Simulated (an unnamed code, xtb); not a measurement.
# CH2BF2O+: where a starting geometry ends

The starting geometry of this gas-phase singlet has its atoms placed at random.

| atom | x (Å) | y (Å) | z (Å) |
| --- | --- | --- | --- |
| C | -1.2678 | -0.5454 | -0.3826 |
| B | 0.1980 | 0.6787 | -0.6157 |
| F | 1.3903 | 0.8201 | -1.1575 |
| F | -1.4954 | 1.3105 | -0.1911 |
| O | 0.6812 | -1.0343 | -0.2478 |
| H | -0.0670 | -0.2364 | -0.1536 |
| H | -0.0075 | 0.7457 | 0.9497 |

Q: One run relaxed it with r2SCAN-D4/def2-SVP. What is a likely outcome?

A: It loosens into BF2H2 + CO, which stay close as a complex (formulas without charges). Distances that change by over a tenth: C1–B2 (1.92 → 4.18 Å), B2–O5 (1.82 → 3.07 Å), B2–H6 (1.06 → 1.61 Å), H6–H7 (1.48 → 0.83 Å). Contacts that open: C1–H6 (1.26 → 2.84 Å), O5–H6 (1.10 → 1.70 Å). Contacts that close: C1–O5 (2.01 → 1.14 Å), B2–F4 (1.86 → 1.27 Å).

The energy falls by 16.27 eV over 31 steps:

```csv
step,E − E(last) (eV)
1,16.267
4,7.909
8,2.417
11,1.095
14,0.624
18,0.062
21,0.007
24,0.000
28,0.000
31,0.000
```

Final geometry (Å):

```xyz
7

C    -1.6897   -2.1965   -0.0430
B     0.3813    1.4035   -0.5350
F     1.3349    2.2253   -0.3920
F    -0.7282    1.3614   -1.1446
O    -0.9634   -1.3131   -0.0337
H     0.2028   -0.0766    0.0686
H     0.8940    0.3350    0.2810
```

From the same start GFN2-xTB ends elsewhere, in pieces: BF2H + CHO.

From so rough a start the end depends on the optimiser's path, so another program may land elsewhere. No frequencies were run, so the end isn't proven a minimum. Run with the unnamed code, 3.3 min on 1 thread of AMD EPYC (Zen 3), with other jobs on the host.
